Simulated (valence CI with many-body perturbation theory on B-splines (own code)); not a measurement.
The numbers below are computed, except where a source is named.
## Energy levels of Db⁹²⁺

Level of theory: valence CI with perturbative core correlation (CI+MBPT): three valence electrons over a frozen Dirac-Fock core [Ne], a basis of 11 s, 11 p, 9 d, 7 f, 5 g, 2 h, 1 i functions for each j, with the one-electron correlation potential Σ1 (screened to all orders), the two-electron term Σ2, the three-electron term Σ3, Breit, model QED; selected single and double excitations, second order for the rest (own B-spline code, finite nucleus).

No measured spectrum was set against this ion. As an estimate, large intervals hold to a few tenths of a per cent, small ones and those within an open d or f shell to about a per cent.

Levels 46 to 70 of 70, with energies above the lowest level, (3s^2 3p1/2) J=1/2. "Leading %" is the weight of the configuration and term that name the level; weights of strongly mixed levels are sums over their largest components and can fall short. In the jj column 3d3/2^4 stands for four electrons in 3d with j = 3/2.

```tsv
No.	Configuration	Term	J	E (× 10³ cm⁻¹)	Leading %	Second component	Leading jj	g
46	3s 3d2	4P	1/2	42382	36	26 % 3s 3d2 2S	3s 3d3/2^2 (70 %)	1.973
47	3s 3p 3d	2D°	3/2	42419	45	34 % 3s 3p 3d 2P°	3s 3p3/2 3d5/2 (99 %)	1.117
48	3s 3p 3d	2F°	7/2	42617	70	18 % 3s 3p 3d 4D°	3s 3p3/2 3d5/2 (100 %)	1.177
49	3s 3p 3d	2P°	1/2	42702	82	9 % 3s 3p 3d 4D°	3s 3p3/2 3d5/2 (99 %)	0.748
50	3s 3p 3d	2P°	3/2	42850	72	10 % 3s 3p 3d 4P°	3s 3p3/2 3d5/2 (100 %)	1.282
51	3s 3p 3d	2D°	5/2	42871	61	22 % 3s 3p 3d 2F°	3s 3p3/2 3d5/2 (99 %)	1.106
52	3p 3d2	4G°	5/2	43895	50	38 % 3p 3d2 2F°	3p1/2 3d3/2^2 (100 %)	0.732
53	3p 3d2	2P°	1/2	44483	50	35 % 3p 3d2 4D°	3p1/2 3d3/2^2 (100 %)	0.621
54	3p 3d2	2D°	3/2	44502	43	32 % 3p 3d2 4F°	3p1/2 3d3/2^2 (100 %)	0.786
55	3p2 3d	4D	7/2	44669	47	26 % 3p2 3d 4F	3p1/2 3p3/2 3d5/2 (92 %)	1.277
56	3p2 3d	2G	9/2	44711	53	27 % 3p2 3d 4F	3p1/2 3p3/2 3d5/2 (80 %)	1.149
57	3p2 3d	2P	3/2	44807	50	18 % 3p2 3d 4P	3p1/2 3p3/2 3d5/2 (90 %)	1.299
58	3p2 3d	2D	5/2	44828	37	13 % 3p2 3d 2F	3p1/2 3p3/2 3d5/2 (79 %)	1.107
59	3s 3d2	4F	7/2	44911	37	27 % 3p2 3d 2F	3s 3d3/2 3d5/2 (50 %)	1.162
60	3p2 3d	4P	5/2	45013	41	28 % 3p2 3d 2F	3p1/2 3p3/2 3d5/2 (87 %)	1.255
61	3s 3d2	4F	5/2	45100	56	16 % 3s 3d2 4P	3s 3d3/2 3d5/2 (92 %)	1.106
62	3p2 3d	2P	1/2	45108	36	30 % 3p2 3d 2S	3p1/2 3p3/2 3d5/2 (70 %)	1.241
63	3p2 3d	2D	3/2	45186	34	29 % 3s 3d2 4P	3p1/2 3p3/2 3d5/2 (64 %)	1.175
64	3s 3d2	4P	3/2	45189	53	12 % 3s 3d2 2D	3s 3d3/2 3d5/2 (82 %)	1.276
65	3s 3d2	4F	7/2	45203	36	29 % 3s 3d2 2G	3s 3d3/2 3d5/2 (65 %)	1.076
66	3s 3d2	2G	9/2	45366	60	21 % 3s 3d2 4F	3s 3d3/2 3d5/2 (80 %)	1.143
67	3s 3d2	2G	7/2	45457	51	21 % 3s 3d2 2F	3s 3d3/2 3d5/2 (76 %)	0.999
68	3s 3d2	2F	5/2	45463	39	24 % 3s 3d2 4P	3s 3d3/2 3d5/2 (73 %)	1.126
69	3s 3d2	2P	3/2	45568	35	18 % 3s 3d2 2D	3s 3d3/2 3d5/2 (71 %)	1.077
70	3s 3d2	2P	1/2	45675	45	24 % 3s 3d2 4P	3s 3d3/2 3d5/2 (69 %)	1.252
```

Where two levels of one J and parity lie close, their mixing, g and order are uncertain.

Timing: the run behind this took 76 s of wall time on one thread of Arm Neoverse V2. The host was shared, so the time is rough.
